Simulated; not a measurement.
Values are calculated unless marked as measured or tabulated.
Effect of the nuclear size on neutral copernicium, [Rn] 5f14 6d10 7s2. Code: a radial shooting solver on a logarithmic mesh with Libxc functionals. Model: Dirac Kohn-Sham, relativistic LDA (MacDonald-Vosko exchange, VWN5 correlation), spin-unpolarised, spherical densities, finite nucleus; Fermi nuclear charge, rms radius 6.07 fm. The rms radius is varied about that value; shifts are against it.

rms radius (fm)  total energy shift (eV)  density at nucleus (e/bohr^3)  1s1/2 shift (meV)  2s1/2 shift (meV)  6s1/2 shift (meV)  6p1/2 shift (meV)  7s1/2 shift (meV)  6d5/2 shift (meV)  7p1/2 (empty) shift (meV)
5.4402                              -518                      3.783e+07            -183000             -39000               -195              -24.5              -19.3               7.89                      0.981
5.5798                              -404                      3.696e+07            -143000             -30400               -152              -19.1              -15.0               6.15                      0.765
6.0716                                 0                      3.418e+07              0.000              0.000              0.000              0.000              0.000              0.000                      0.000
6.618                                452                      3.155e+07             160000              33900                170               21.5               16.7              -6.88                     -0.849
7.5713                              1250                      2.784e+07             441000              93500                467               59.7               46.1              -19.0                      -2.33

Slopes of the eigenvalues against <r^2> in GHz/fm^2, as finite differences over the two radii next to the reference (eigenvalue slopes, not the field-shift constants of lines): 1s1/2 5780000, 2s1/2 1230000, 6s1/2 6140, 6p1/2 776, 7s1/2 606, 6d5/2 -249, 7p1/2 (empty) -30.8.

Run times: 5 timed runs behind this needed 0.21 s of wall time each, on one thread (processor not recorded).
